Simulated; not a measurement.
Reactions of C2H6FNSi (`CN1C[SiH]1F`).

Gas-phase electronic energies from the program, PBE0-D4/def2-TZVP geometries. CBS: MP2 limit from def2 TZ/QZ plus the TZ coupled-cluster correction, frozen cores. This one scheme is used for every species, atoms too. For atomizations the MP2-based limit and the directly extrapolated one differ by several kJ/mol either way, and by 10 to 25 for some Ge, Se and Sn compounds, so smaller differences from it don't rank the levels. Functionals use def2-TZVPP. Open shells (•) are unrestricted, without spin–orbit coupling. Spin–orbit coupling would lower the free atoms: a little for C, F, Si. Bonds to Ge are less sure, by a few kJ/mol each and by 10 to 20 or more in all where they break to atoms, as the def2 sets lack core-valence functions. Scalar relativity is left out up to krypton. Each species was taken in one conformer, which may not be the lowest.

```json
{"reaction": "`CN1C[SiH]1F` → `CN1[SiH2]C1F`", "ωB97M-V (kJ/mol)": "200", "MP2/CBS(def2) (kJ/mol)": "218"}
{"reaction": "`CN1C[SiH]1F` + `[CH3][Ge]([NH2])([OH])[Cl]` → `CN1C[SiH]1O` + `[CH3][Ge]([NH2])([F])[Cl]`", "ωB97M-V (kJ/mol)": "3", "MP2/CBS(def2) (kJ/mol)": "7"}
{"reaction": "`CN1C[SiH]1F` + H₂ → `CN1C[SiH2]1` + H–F", "ωB97M-V (kJ/mol)": "125", "MP2/CBS(def2) (kJ/mol)": "124"}
{"reaction": "`CN1C[SiH]1F` → `C[SiH2]/N=C/F`", "ωB97M-V (kJ/mol)": "29", "MP2/CBS(def2) (kJ/mol)": "47"}
{"reaction": "`CN1C[SiH]1F` + H₂O → `CN1C[SiH]1O` + H–F", "ωB97M-V (kJ/mol)": "35", "MP2/CBS(def2) (kJ/mol)": "31"}
{"reaction": "`CN1C[SiH]1F` → `C=NC(F)[SiH3]`", "ωB97M-V (kJ/mol)": "191", "MP2/CBS(def2) (kJ/mol)": "217"}
{"reaction": "`CN1C[SiH]1F` → `C=C(F)[SiH2]N`", "ωB97M-V (kJ/mol)": "65", "MP2/CBS(def2) (kJ/mol)": "81"}
{"reaction": "`CN1C[SiH]1F` + `[F][GeH]1[CH2][O]1` → `CN1C[SiH2]1` + `[F][Ge]1([F])[CH2][O]1`", "ωB97M-V (kJ/mol)": "105", "MP2/CBS(def2) (kJ/mol)": "108"}
{"reaction": "`CN1C[SiH]1F` + `O[SiH](S)S` → `CN1C[Si]1(F)S` + `O[SiH2]S`", "ωB97M-V (kJ/mol)": "-2", "MP2/CBS(def2) (kJ/mol)": "-1"}
{"reaction": "`CN1C[SiH]1F` → 2 C• + F• + 6 H• + N• + Si•", "ωB97M-V (kJ/mol)": "4174", "MP2/CBS(def2) (kJ/mol)": "4236"}
```

Task: Give the CCSD(T)/CBS values in the same order. (An estimate is asked.)

Result: the program gave: 208, 6, 119, 35, 33, 193, 65, 106, -2, 4157 kJ/mol.

Largest T1 diagnostic: 0.014, for `[F][GeH]1[CH2][O]1`.

Wall times of runs on species here (2 to 12 atoms): PBE0-D4/def2-TZVPP single point (17 runs), 0.05 to 6.5 s each on 2 to 4 threads, plus one NVIDIA H100 GPU for one of the runs; wB97M-V/def2-TZVPP single point (17 runs), 0.15 to 23 s each on 2 to 4 threads, plus one NVIDIA H100 GPU for one of the runs; PBE0-D4/def2-TZVP relaxation (17 runs), 0.15 to 62 s each on 2 to 4 threads, plus one NVIDIA H100 GPU for 2 of the runs; PBE0-D4/def2-TZVP vibrational analysis (13 runs), 0.15 s to 5 min each on 2 to 4 threads. They ran on various AMD EPYC, Arm Neoverse and Intel Xeon processors (where recorded). Some hosts and some GPUs were shared, and the program was a development build.
